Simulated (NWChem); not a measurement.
System: C3H11AlO; SMILES of its parts O.[CH3][Al]([CH3])[CH3]

The following NWChem deck was run.

```
start job
memory heap 200 mb stack 900 mb global 1100 mb
geometry units angstroms noautoz
  Al     0.028158    -0.057090    -0.240733
  C      2.013803    -0.079841    -0.234722
  H      2.394421    -0.118213    -1.271241
  H      2.443827    -0.964036     0.270045
  H      2.471424     0.817418     0.219558
  C     -0.913817    -1.708219    -0.767413
  H     -0.480420    -2.612030    -0.305758
  H     -0.859676    -1.859424    -1.860326
  H     -1.986265    -1.688633    -0.508021
  C     -0.860148     1.679979    -0.610642
  H     -0.355844     2.548779    -0.150512
  H     -1.920600     1.708587    -0.300584
  H     -0.865609     1.877704    -1.697653
  O     -0.216311    -0.018340     1.809661
  H     -0.676213     0.784138     2.090584
  H      0.637745    -0.020199     2.262411
end
basis spherical
  * library def2-svp
end
dft
  xc mn15-l
  iterations 150
  mulliken
end
task dft energy
```

Parts of the log:

```
             Northwest Computational Chemistry Package (NWChem) 7.3.0
             --------------------------------------------------------

 C1  symmetry detected

                             Geometry "geometry" -> ""
                             -------------------------

 Output coordinates in angstroms (scale by  1.889725989 to convert to a.u.)

  No.       Tag          Charge          X              Y              Z
 ---- ---------------- ---------- -------------- -------------- --------------
    1 Al                  13.0000    -0.00036818     0.13637598     0.21180340
    2 C                    6.0000     1.69706427    -0.68211370     0.83801226
    3 H                    1.0000     1.92382989    -0.34307099     1.86482359
    4 H                    1.0000     2.57568750    -0.39506288     0.23209626
    5 H                    1.0000     1.67231993    -1.78574506     0.88541012
    6 C                    6.0000    -0.00494597     2.06935990    -0.18124613
    7 H                    1.0000     0.88185493     2.38992399    -0.75453092
    8 H                    1.0000    -0.00319733     2.65976666     0.75238646
    9 H                    1.0000    -0.89609512     2.38693468    -0.74941159
   10 C                    6.0000    -1.69377748    -0.69041152     0.83799529
   11 H                    1.0000    -1.66353688    -1.79389187     0.88566281
   12 H                    1.0000    -2.57373866    -0.40788115     0.23189486
   13 H                    1.0000    -1.92236607    -0.35224119     1.86469194
   14 O                    8.0000     0.00173307    -0.71853707    -1.66822358
   15 H                    1.0000    -0.77201405    -1.28397566    -1.79468753
   16 H                    1.0000     0.77813273    -1.28035583    -1.79456009

 Effective nuclear repulsion energy (a.u.)     234.8136045567

                                 NWChem DFT Module
                                 -----------------

 Summary of "ao basis" -> "ao basis" (spherical)
 ------------------------------------------------------------------------------
       Tag                 Description            Shells   Functions and Types
 ---------------- ------------------------------  ------  ---------------------
 Al                         def2-svp                 8       18   4s3p1d
 C                          def2-svp                 6       14   3s2p1d
 H                          def2-svp                 3        5   2s1p
 O                          def2-svp                 6       14   3s2p1d

            General Information
            -------------------
          SCF calculation type: DFT
          Wavefunction type:  closed shell.
          No. of atoms     :    16
          No. of electrons :    50
           Alpha electrons :    25
            Beta electrons :    25
          Charge           :     0
          Spin multiplicity:     1
          Use of symmetry is: off; symmetry adaption is: off
          Maximum number of iterations: 150
          AO basis - number of functions:   129
                     number of shells:    65
          Convergence on energy requested:  1.00D-06
          Convergence on density requested:  1.00D-05
          Convergence on gradient requested:  5.00D-04

              XC Information
              --------------
                       MN15-L Method XC Functional
                        MN15-L Exchange Functional  1.000
                      MN15-L Correlation Potential  1.000

             Grid Information
             ----------------
          Grid used for XC integration:  medium
          Radial quadrature: Mura-Knowles
          Angular quadrature: Lebedev.
          Tag              B.-S. Rad. Rad. Pts. Rad. Cut. Ang. Pts.
          ---              ---------- --------- --------- ---------
          Al                  1.25       88           9.0       590
          C                   0.70       49          11.0       434
          H                   0.35       45          12.0       434
          O                   0.60       49          11.0       434
          Grid pruning is: on
          Number of quadrature shells:   779
          Spatial weights used:  Erf1

      Superposition of Atomic Density Guess
      -------------------------------------

 Sum of atomic energies:        -434.84907176

      Non-variational initial energy
      ------------------------------

 Total energy =    -437.368230
 1-e energy   =   -1062.035428
 2-e energy   =     389.853593
 HOMO         =      -0.336784
 LUMO         =       0.031709

     ---------------------------------------------
      Total Density - Mulliken Population Analysis
     ---------------------------------------------

    Atom       Charge   Shell Charges
 -----------   ------   -------------------------------------------------------
    1 Al  13    12.06   2.00  1.99  0.86  0.06  5.93  0.65  0.38  0.19
    2 C    6     6.78   1.99  0.98  0.32  2.16  1.33  0.01
    3 H    1     0.87   0.65  0.19  0.03
    4 H    1     0.87   0.65  0.19  0.03
    5 H    1     0.87   0.65  0.19  0.03
    6 C    6     6.77   1.99  0.97  0.31  2.16  1.32  0.01
    7 H    1     0.87   0.65  0.19  0.03
    8 H    1     0.87   0.65  0.19  0.03
    9 H    1     0.87   0.65  0.19  0.03
   10 C    6     6.78   1.99  0.98  0.32  2.16  1.33  0.01
   11 H    1     0.87   0.65  0.19  0.03
   12 H    1     0.87   0.65  0.19  0.03
   13 H    1     0.87   0.65  0.19  0.03
   14 O    8     8.50   1.99  1.08  0.59  2.99  1.85  0.00
   15 H    1     0.65   0.52  0.07  0.06
   16 H    1     0.65   0.52  0.07  0.06

   convergence    iter        energy       DeltaE   RMS-Dens  Diis-err
 ---------------- ----- ----------------- --------- --------- ---------
 d= 0,ls=0.0,diis     1   -438.0064904867 -6.73D+02  9.52D-03  7.92D-01
 d= 0,ls=0.0,diis     2   -438.0204925697 -1.40D-02  5.40D-03  5.26D-01
 d= 0,ls=0.0,diis     3   -438.0829954038 -6.25D-02  9.56D-04  3.29D-02
 d= 0,ls=0.0,diis     4   -438.0868084094 -3.81D-03  2.13D-04  1.02D-03
 d= 0,ls=0.0,diis     5   -438.0869074123 -9.90D-05  5.83D-05  1.24D-04
  Resetting Diis
 d= 0,ls=0.0,diis     6   -438.0869212469 -1.38D-05  8.32D-06  1.05D-06
 d= 0,ls=0.0,diis     7   -438.0869213527 -1.06D-07  4.62D-06  1.20D-07

         Total DFT energy =     -438.086921352702
      One electron energy =    -1067.675400004619
           Coulomb energy =      441.998782946830
    Exchange-Corr. energy =      -47.223908851612
 Nuclear repulsion energy =      234.813604556699

 Numeric. integr. density =       49.999985495577

                       DFT Final Molecular Orbital Analysis
                       ------------------------------------

 Vector   23  Occ=2.000000D+00  E=-2.964916D-01
              MO Center= -3.8D-04,  1.4D-01,  3.6D-01, r^2= 4.1D+00
   Bfn.  Coefficient  Atom+Function         Bfn.  Coefficient  Atom+Function
  ----- ------------  ---------------      ----- ------------  ---------------
     3      0.351617   1 Al s                 2      0.253449   1 Al s
    52     -0.223910   6 C  py              111     -0.202642  14 O  pz
    22     -0.185903   2 C  px               80      0.185621  10 C  px
   114     -0.157302  14 O  pz               55     -0.144334   6 C  py
    25     -0.134732   2 C  px               83      0.134520  10 C  px

 Vector   24  Occ=2.000000D+00  E=-2.283280D-01
              MO Center=  1.3D-03, -4.9D-01,  6.8D-01, r^2= 3.7D+00
   Bfn.  Coefficient  Atom+Function         Bfn.  Coefficient  Atom+Function
  ----- ------------  ---------------      ----- ------------  ---------------
    22      0.296852   2 C  px               80      0.296256  10 C  px
    25      0.210720   2 C  px               83      0.210271  10 C  px
    21     -0.205157   2 C  s                79      0.205127  10 C  s
     8     -0.196544   1 Al px                5      0.139610   1 Al px
    11     -0.115431   1 Al px               81      0.114130  10 C  py

 Vector   25  Occ=2.000000D+00  E=-2.230628D-01
              MO Center= -2.5D-03,  9.5D-01,  1.5D-01, r^2= 3.6D+00
   Bfn.  Coefficient  Atom+Function         Bfn.  Coefficient  Atom+Function
  ----- ------------  ---------------      ----- ------------  ---------------
    52      0.383632   6 C  py               55      0.282915   6 C  py
    50     -0.228354   6 C  s                 9     -0.188584   1 Al py
    22     -0.144925   2 C  px               80      0.144496  10 C  px
     6      0.132445   1 Al py               21      0.122217   2 C  s
    79      0.122263  10 C  s                25     -0.117747   2 C  px

 Vector   26  Occ=0.000000D+00  E=-8.958351D-03
              MO Center=  2.8D-03, -1.2D+00, -1.5D+00, r^2= 4.4D+00
   Bfn.  Coefficient  Atom+Function         Bfn.  Coefficient  Atom+Function
  ----- ------------  ---------------      ----- ------------  ---------------
   108      0.873579  14 O  s               121     -0.636839  15 H  s
   126     -0.636847  16 H  s                21      0.469137   2 C  s
    79      0.469191  10 C  s                 4     -0.379427   1 Al s
    50      0.279454   6 C  s               113     -0.250283  14 O  py
   107      0.213228  14 O  s                34     -0.198528   3 H  s

 Vector   27  Occ=0.000000D+00  E= 4.161003D-02
              MO Center= -8.3D-04,  3.5D-01,  1.1D+00, r^2= 6.1D+00
   Bfn.  Coefficient  Atom+Function         Bfn.  Coefficient  Atom+Function
  ----- ------------  ---------------      ----- ------------  ---------------
     4      1.263793   1 Al s                21     -1.004895   2 C  s
    79     -1.004894  10 C  s                50     -0.872688   6 C  s
    13      0.710407   1 Al pz               39      0.353415   4 H  s
    97      0.353379  12 H  s                44      0.317126   5 H  s
    92      0.317229  11 H  s                63      0.289063   7 H  s

[...]
```

Level: MN15-L/def2-SVP. Structure relaxed at the PBE0/def2-SVP level.
